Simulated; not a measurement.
Program: an electronic-structure code.

input.yaml

```yaml
accuracy: low
crystal:
  lattice:
    - [0.0, 5.43, 5.43]
    - [5.43, 0.0, 5.43]
    - [5.43, 5.43, 0.0]
  atoms:
    - { symbol: Si, position: [-0.02094119, 0.01928284, 0.02316733] }
    - { symbol: Si, position: [0.13697276, 0.15108873, 0.11396799] }
    - { symbol: Si, position: [0.02395629, -0.03098671, 0.50629163] }
    - { symbol: Si, position: [0.0835446, 0.15125796, 0.63277772] }
    - { symbol: Si, position: [0.01347259, 0.51616019, -0.02219541] }
    - { symbol: Si, position: [0.12379657, 0.63916697, 0.12510366] }
    - { symbol: Si, position: [-0.01213995, 0.49231964, 0.49576428] }
    - { symbol: Si, position: [0.17167935, 0.58328433, 0.60844002] }
    - { symbol: Si, position: [0.5121577, -0.01143096, 0.02427178] }
    - { symbol: Si, position: [0.60764225, 0.11190864, 0.17007705] }
    - { symbol: Si, position: [0.45804351, 0.00192741, 0.52900608] }
    - { symbol: Si, position: [0.63447238, 0.10919329, 0.64693647] }
    - { symbol: Si, position: [0.52568478, 0.50009852, -0.03630002] }
    - { symbol: Si, position: [0.60910615, 0.64375667, 0.09673848] }
    - { symbol: Si, position: [0.51439871, 0.48316752, 0.47427814] }
    - { symbol: Si, position: [0.6184159, 0.63430951, 0.60620943] }
    - { symbol: Li, position: [0.25232247, 0.77781573, 0.76342666] }
total_charge: 1
basis:
  ecutwfc: 420.0
kpoints:
  mp_grid: { grid: [2, 2, 2] }
hamiltonian:
  xc: lda
  pseudopotentials: { kind: paw, paw: { folder: soft_1 } }
scf:
  occupations: { method: fermi_dirac, width: 0.05 }
  lower_state_search: "off"
  max_iter: 3
md:
  timestep: 1
  n_steps: 25
  ensemble: nvt_nose_hoover
  temperature: 1260.0
  initial_velocities: maxwell_boltzmann
  seed: 777498
  nose_hoover: { tau: 50.0, chain_length: 1 }
```

Run as:

```bash
$ dft run input.yaml --threads 1 --pin off --max-ram 3072MiB --backend cpu --events-out ev --progress --plain --runs-dir out
```

What happens when this is run?

No converged result was reached.

```
[...]
Error: did not converge after 3 iterations: dr2 = 6.30e-2 (threshold 1.70e-8), under the density mixer `msr1`, which `scf.mixing.algorithm: auto` chose by the deck's other keys (type `scf.mixing.algorithm: msr1` to keep it); raise `scf.max_iter`, which need not help a stalled SCF, or adjust the mixing (`scf.mixing`) or, under a smearing, its width (`scf.occupations.width`, in either direction: another width is another result); the deck sets no `scf.convergence.dr2_threshold`, so that threshold …
```

Time and hardware: the run behind this (17 atoms in its input, 3 SCF iterations) lasted 4.1 s of wall time on one thread of Arm Neoverse V2, with a peak memory of 0.44 GiB. The host was shared, and the program was a development build.
